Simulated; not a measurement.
A set of 12 reactions (atomization), with CCSD(T)/CBS values in kJ/mol:

```csv
reaction,ΔE
`N[SiH2][CH2][GaH2]` → C• + Ga• + 8 H• + N• + Si•,3816.2
`BN([SiH](C)C)[SiH](C)C` → B• + 4 C• + 16 H• + N• + 2 Si•,9053.0
`C[B]([InH2])CF` → B• + 2 C• + F• + 7 H• + In•,4016.4
`C[Si](F)(Cl)[GeH3]` → C• + Cl• + F• + Ge• + 6 H• + Si•,3748.8
`CN1BCC1` → B• + 3 C• + 8 H• + N•,5143.9
`O[SiH](Cl)C1=CC1` → 3 C• + Cl• + 5 H• + O• + Si•,4423.9
`C[SiH]([AlH2])[SiH3]` → Al• + C• + 9 H• + 2 Si•,3944.2
`C=C[O][GeH2][F]` → 2 C• + F• + Ge• + 5 H• + O•,3771.1
`C=[C](C)[Zn][OH]` → 3 C• + 6 H• + O• + Zn (atom),4091.1
`C[SiH2][Zn][F]` → C• + F• + 5 H• + Si• + Zn (atom),2829.0
`BN[CH2][GaH2]` → B• + C• + Ga• + 7 H• + N•,3634.0
`C1=C[SiH2]OC1` → 3 C• + 6 H• + O• + Si•,4478.5
```

Calculated with an electronic-structure code (gas phase, PBE0-D4/def2-TZVP geometries, no zero-point term in ΔE). CCSD(T)/CBS is the MP2 limit (def2-TZVPP, def2-QZVPP) plus CCSD(T) − MP2 in def2-TZVPP, frozen cores. This one scheme is used for every species, atoms too. For atomizations the MP2-based limit and the directly extrapolated one differ by several kJ/mol either way, and by 10 to 25 for some Ge, Se and Sn compounds, so smaller differences from it don't rank the levels. Functionals use def2-TZVPP. B3LYP here is the variant with VWN-RPA as its local correlation; programs differ in this. No spin–orbit coupling; open shells (•) take unrestricted orbitals. Spin–orbit coupling would lower the free atoms: a little for Al, B, C, Cl, F, O, Si; clearly for Ga, Ge; strongly for In. def2 core potentials past Kr. Bonds to Ga, Ge, In, Zn are less sure, by a few kJ/mol each and by 10 to 20 or more in all where they break to atoms, as the def2 sets lack core-valence functions. Scalar relativity is left out up to krypton. One conformer a species, not always the lowest.

Task: Give the mean, mean absolute and largest difference (level minus CCSD(T)/CBS, kJ/mol) for: PBE-D4, B97M-V, PBE0-D4, B3LYP-D4, r2SCAN0-D4, PBE-QIDH, PBE0, B3LYP, HF/def2-SVP, HF/def2-TZVPP, MP2/def2-TZVPP, CCSD(T)/def2-TZVPP, MP2/def2-QZVPP, MP2/CBS(def2). (Estimate.)

Result: the program gave:
```
             level     mean  mean absolute  largest
            PBE-D4     56.9           64.7    147.5
            B97M-V     17.7           20.8     43.2
           PBE0-D4      0.9           26.9     70.1
          B3LYP-D4     -7.1           20.4    -40.0
        r2SCAN0-D4    -41.0           41.0    -77.3
          PBE-QIDH    -22.4           25.1    -47.7
              PBE0    -21.5           30.7    -61.9
             B3LYP    -49.4           49.4    -84.8
       HF/def2-SVP  -1119.8         1119.8  -2114.2
     HF/def2-TZVPP  -1138.4         1138.4  -2147.5
    MP2/def2-TZVPP    -53.8           53.8   -142.7
CCSD(T)/def2-TZVPP   -105.7          105.7   -203.6
    MP2/def2-QZVPP      9.2           31.3     74.2
     MP2/CBS(def2)     51.8           57.7    125.8
```

The largest T1 diagnostic in the set is 0.018, for Al• (customary mark 0.045).

CCSD(T)/CBS is a level of theory with its own doubt, and the functionals carry their triple-zeta basis error, so these figures describe this set and don't rank the functionals.

Wall-clock times of runs on species here (9 to 24 atoms): PBE-D4/def2-TZVPP single point (12 runs), 0.95 to 4 s each on 4 threads, plus one NVIDIA H100 GPU for one of the runs; B3LYP-D4/def2-TZVPP single point (12 runs), 1.6 to 8.5 s each on 4 threads, plus one NVIDIA H100 GPU for one of the runs; CCSD(T)/def2-SVP single point (10 runs), 3.4 to 10 s each on 4 threads, plus one NVIDIA H100 GPU for one of the runs; B97M-V/def2-TZVPP single point (12 runs), 2.6 to 13 s each on 4 threads, plus one NVIDIA H100 GPU for one of the runs; PBE0-D4/def2-TZVP relaxation (12 runs), 5 s to 2.3 min each on 4 threads, plus one NVIDIA H100 GPU for one of the runs; CCSD(T)/def2-TZVPP single point (10 runs), 56 s to 5.7 min each on 4 threads, plus one NVIDIA H100 GPU for one of the runs. They ran on various AMD EPYC, Arm Neoverse and Intel Xeon processors. The hosts and some GPUs were shared, and the program was a development build.
